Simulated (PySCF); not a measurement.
# How the electrostatic solvation energy scales with the dielectric constant

System: CH4OSn, singlet, at a GFN2-xTB geometry (such geometries of metal compounds can be far from the true shape) (core potentials on Sn). Level: PBE0/def2-SVP (PySCF). Sums are taken with unrounded values, so a last digit can differ.

IEF-PCM at a fixed geometry gives E(solvent) - E(gas) = -4.83 kcal/mol in acetonitrile (ε = 35.688). Other solvents: chloroform (ε = 4.7113), n-hexane (ε = 1.8819).

Estimate the other solvents by scaling with f(ε) = (ε - 1)/(2ε + 1) (Onsager, for a dipole).

f = 0.4793 for acetonitrile; each estimate is -4.83 × f(ε)/0.4793.
| solvent | f(ε) | estimate (kcal/mol) | IEF-PCM run (kcal/mol) |
|---|---|---|---|
| chloroform | 0.3561 | -3.59 | -3.44 |
| n-hexane | 0.1851 | -1.87 | -1.70 |
The scaling leaves out higher multipoles, the cavity's shape and the solute's polarisation. Cavity and dispersion terms are in neither column.
